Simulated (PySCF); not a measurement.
# Telling isomers of C$_{6}$H$_{14}$Si$_{3}$ apart by NMR

- coordinates at the GFN2-xTB level
- shielding tensors at PBE0/pcSseg-1 (GIAO)
- code: PySCF
- no relativistic terms, fast rotation and ring inversion assumed for equivalent nuclei, no solvent model, one computed conformer

Shifts are taken against calculated references (same method and geometry level): TMS for 1H, 13C. Where no couplings were computed, multiplicities follow the n + 1 count of equivalent neighbours, and m marks all less simple cases (inequivalent or close neighbours, rings, F or P nearby). Shifts are as computed. Against solution values, carbons near 30 ppm lie about +3 ppm off and those near 130 ppm about +5 ppm. Of 1309 compounds with measured shifts, 239 miss one by over three times the rms of a fit or turn the order of signals round; such compounds aren't used in these exercises.

(1) Tabulate the signals of `C#C[C@@H]1[SiH2]C[SiH2][C@@H](C)[SiH2]1`, `C[SiH2]C#C[C@@H]1[SiH2]C[Si@@H]1C`, `[SiH3]C1([SiH3])[SiH2]C=C1C1CC1` and their relative energies.

(2) What is the quickest way to tell C[SiH2]C#C[C@@H]1[SiH2]C[Si@@H]1C from [SiH3]C1([SiH3])[SiH2]C=C1C1CC1?

(3) What is the quickest way to tell C#C[C@@H]1[SiH2]C[SiH2][C@@H](C)[SiH2]1 from C[SiH2]C#C[C@@H]1[SiH2]C[Si@@H]1C?

(4) What is the quickest way to tell C#C[C@@H]1[SiH2]C[SiH2][C@@H](C)[SiH2]1 from [SiH3]C1([SiH3])[SiH2]C=C1C1CC1?

Answers

(1) 
```tsv
SMILES	carbon types	δC	δH	E rel. (kcal/mol)
C#C[C@@H]1[SiH2]C[SiH2][C@@H](C)[SiH2]1	1×C 3×CH 1×CH2 1×CH3	88.8, 72.9, 13.4, -0.3, -1.2, -11.1	4.68 (m, 1H), 4.58 (m, 1H), 4.56 (m, 1H), 4.41 (m, 1H), 4.23 (m, 1H), 4.14 (m, 1H), 1.40 (m, 1H), 1.38 (m, 1H), 1.21 (d, 3H), 0.79 (m, 1H), 0.46 (m, 1H), -0.32 (m, 1H)	3.7
C[SiH2]C#C[C@@H]1[SiH2]C[Si@@H]1C	2×C 1×CH 1×CH2 2×CH3	117.4, 80.6, 9.5, -2.7, -3.1, -3.7	5.18 (m, 1H), 5.05 (m, 1H), 4.82 (m, 1H), 4.47 (m, 1H), 4.47 (m, 1H), 2.33 (m, 1H), 0.63 (m, 1H), 0.56 (d, 3H), 0.39 (m, 1H), 0.24 (m, 3H)	0.0
[SiH3]C1([SiH3])[SiH2]C=C1C1CC1	2×C 2×CH 2×CH2	187.3, 111.4, 16.6, 16.6, 15.3	4.94 (m, 1H), 4.84 (m, 2H), 4.17 (s, 6H), 1.32 (m, 1H), 1.05 (m, 2H), 0.76 (m, 2H)	28.3
```

Energies are electronic energies at PBE0/pcSseg-1 on these geometries, without zero-point or thermal terms, each for the one conformer computed, which needn't be the lowest.

(2) Count the carbon signals: 6 against 5. The first has an alkyne carbon (C) at 117.4 ppm, the second a fully substituted alkene carbon (C) at 187.3 ppm.

(3) Both give the same number of carbon signals, but DEPT or the intensities differ. The first has a terminal alkyne carbon (CH) at 72.9 ppm, the second an alkyne carbon (C) at 117.4 ppm. Their most deshielded carbons lie at 88.8 and 117.4 ppm. In the proton spectra the most deshielded non-exchanging signals are 4.68 (m, 1H) and 5.18 (m, 1H).

(4) Count the carbon signals: 6 against 5. The first has an alkyne carbon (C) at 88.8 ppm, the second a fully substituted alkene carbon (C) at 187.3 ppm.

Time and hardware: 3 timed runs behind this (PBE0/pcSseg-1 NMR shielding; inputs of 23 atoms) took 73 s to 1.9 min of wall time each, on one thread of Arm Neoverse N1 or Arm Neoverse V1. The hosts were shared with other jobs, which can slow a run.
